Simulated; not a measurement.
`[SeH][SiH]([SeH])[SeH]` + `CS[SiH3]` → `CS[SiH2][SeH]` + `[SeH][SiH2][SeH]`  (formal exchange of groups at the Se–Si bond)

Program: an electronic-structure code. Geometries: PBE0-D4/def2-TZVP. ΔE: electronic, gas phase. CCSD(T)/CBS is the MP2 limit (def2-TZVPP, def2-QZVPP) plus CCSD(T) − MP2 in def2-TZVPP, frozen cores. Functionals use def2-TZVPP. For Se outer-core shells are correlated without core-valence functions, which leaves a few kJ/mol of doubt a bond. Scalar relativity is left out up to krypton. One conformer a species, not always the lowest.

`[SeH][SiH]([SeH])[SeH]`:

Cartesian coordinates in Å:
```
Se 2.115 -0.952 -0.094
Si -0.070 -0.395 0.175
Se -0.965 0.866 -1.490
Se -0.246 0.841 2.073
H 2.510 0.445 -0.319
H -0.761 -1.703 0.268
H -0.915 -0.243 -2.455
H -1.668 1.142 1.842
```

`CS[SiH3]`:

Cartesian coordinates in Å:
```
C -0.202 1.186 -0.935
S -0.393 -0.612 -1.101
Si 0.178 -1.196 0.860
H -0.870 1.582 -0.170
H -0.471 1.621 -1.897
H 0.829 1.452 -0.703
H 0.076 -2.675 0.903
H -0.718 -0.590 1.881
H 1.571 -0.769 1.162
```

`CS[SiH2][SeH]`:

Z-matrix (Å, degrees):
```
C
S 1 1.814
H 1 1.089 2 106.8
H 1 1.090 2 111.0 3 118.8
H 1 1.090 2 110.5 3 -118.7
Si 2 2.117 1 100.1 3 172.9
Se 6 2.290 2 111.9 1 -59.5
H 6 1.485 2 112.6 1 59.7
H 6 1.482 2 104.6 1 -179.6
H 7 1.468 6 92.3 2 122.7
```

`[SeH][SiH2][SeH]`:

```xyz
7

Se    1.070   -0.965    1.373
Si    0.283   -0.143   -0.595
Se   -1.539    1.202   -0.387
H     1.218    0.373    1.960
H     1.272    0.717   -1.289
H     0.002   -1.361   -1.393
H    -2.307    0.177    0.332
```

| level | ΔE (kcal/mol) | difference from CCSD(T)/CBS |
| --- | --- | --- |
| PBE-D4 | -0.3 | 0.0 |
| r2SCAN-D4 | -0.5 | -0.2 |
| PBE0-D4 | -0.4 | -0.1 |
| r2SCAN | -0.5 | -0.2 |
| PBE0 | -0.7 | -0.4 |
| HF/def2-TZVPP | -0.9 | -0.6 |
| MP2/def2-TZVPP | 0.3 | 0.6 |
| SCS-MP2/def2-TZVPP | 0.2 | 0.5 |
| CCSD/def2-TZVPP | -0.3 | 0.0 |
| HF/CBS(def2) | -0.9 | -0.6 |
| CCSD(T)/CBS | -0.3 | 0 |

Largest T1 diagnostic among the species: 0.010.

CCSD(T)/CBS has its own doubt, a few kJ/mol and more with outer-core shells, so smaller differences from it don't rank the levels.

Wall-clock times of runs on species here (7 to 10 atoms): PBE-D4/def2-TZVPP single point (4 runs), 1.1 to 4.3 s each on 2 to 4 threads; r2SCAN-D4/def2-TZVPP single point (4 runs), 2.2 to 8.5 s each on 2 to 4 threads; PBE0-D4/def2-TZVP relaxation (4 runs), 6.5 to 89 s each on 2 to 4 threads, plus one NVIDIA H100 GPU for one of the runs; PBE0-D4/def2-TZVP vibrational analysis (2 runs), 39 to 67 s each on 4 threads. They ran on various AMD EPYC and Arm Neoverse processors. The hosts and some GPUs were shared with other jobs. The program was a development build.
